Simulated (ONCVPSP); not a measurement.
## polonium: ONCV pseudisation with PW91, scalar-relativistic reference atom.

Po, optimised norm-conserving Vanderbilt (ONCV), made with ONCVPSP 4.0.1 (PW91, scalar-relativistic). Core [Xe], reference 4f14 5d10 6s1 6p5. Waves: 6s: rc 1.40 bohr, ncon 4, nbas 8, qcut 5.6 1/bohr, 2 projectors, debl 1.2 Ha; 6p: rc 2.35 bohr, ncon 4, nbas 7, qcut 3.4 1/bohr, 2 projectors, debl 3.2 Ha; 5d: rc 1.20 bohr, ncon 4, nbas 7, qcut 6.7 1/bohr, 2 projectors, debl 3.8 Ha; 4f: rc 0.80 bohr, ncon 4, nbas 8, qcut 23.2 1/bohr, local. Local part: the f channel. Core correction: none.

Task: Is a potential produced?

Result: No. ONCVPSP 4.0.1 stopped with "optimize: ERROR ps0norm > uunorm, code will stop": the continuity conditions at rc already need more norm inside rc than the all-electron wave has, so norm conservation cannot be met. It happened in the s channel.

Cost: the ONCVPSP run behind this lasted 0.37 s of wall time on one thread (processor not recorded).
